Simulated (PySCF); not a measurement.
# Electron correlation in Po³⁺ (polonium, charge +3)

[Xe] 4f14 5d10 6s2 6p1, 2P determinant. All numbers are calculated (PySCF 2.14, scalar relativity through the core potential, in aug-cc-pVTZ-PP with one added diffuse shell each of d, f type with ECP60MDF (6s5p5d3f, 67 functions)). Frozen: 5s2 5p6 5d10; 3 electrons correlated.

```
  level  correlation energy (mhartree)
   CCSD                         -36.43
    (T)                          -0.32
CCSD(T)                         -36.75
```

Diagnostics: T1 = 0.0051, D1 = 0.0115, largest double amplitude 0.071.

Spin-orbit coupling, absent here, splits the open shell strongly.

Cost of the coupled-cluster step: roughly 2.6 core-seconds, for 3 correlated electrons.

Iterations:

```
CC2 = 0
CCSD nocc = (np.int64(2), np.int64(1)), nmo = (58, 58)
frozen orbitals [[0, 1, 2, 3, 4, 5, 6, 7, 8], [0, 1, 2, 3, 4, 5, 6, 7, 8]]
max_cycle = 100
direct = 0
conv_tol = 1e-08
conv_tol_normt = 1e-06
diis_space = 8
diis_start_cycle = 0
Init t2, MP2 energy = -0.0281413656105798
Init E_corr(UCCSD) = -0.0281413656151956
cycle = 1  E_corr(UCCSD) = -0.0340714457911123  dE = -0.00593008018  norm(t1,t2) = 0.0301951
cycle = 2  E_corr(UCCSD) = -0.0356574851605151  dE = -0.00158603937  norm(t1,t2) = 0.0101946
cycle = 3  E_corr(UCCSD) = -0.036437671496071  dE = -0.000780186336  norm(t1,t2) = 0.00379124
cycle = 4  E_corr(UCCSD) = -0.0364282385537044  dE = 9.43294237e-06  norm(t1,t2) = 0.000327817
cycle = 5  E_corr(UCCSD) = -0.0364300711687971  dE = -1.83261509e-06  norm(t1,t2) = 3.74002e-05
cycle = 6  E_corr(UCCSD) = -0.0364298470397251  dE = 2.24129072e-07  norm(t1,t2) = 3.43349e-06
cycle = 7  E_corr(UCCSD) = -0.0364299182299616  dE = -7.11902365e-08  norm(t1,t2) = 4.94356e-07
cycle = 8  E_corr(UCCSD) = -0.0364298997261087  dE = 1.85038528e-08  norm(t1,t2) = 1.00884e-07
cycle = 9  E_corr(UCCSD) = -0.0364299017589841  dE = -2.03287539e-09  norm(t1,t2) = 1.99059e-08
UCCSD converged
E(UCCSD) = -234.9126009239058  E_corr = -0.03642990175898413
UCCSD(T) correction = -0.000316206485656183
```
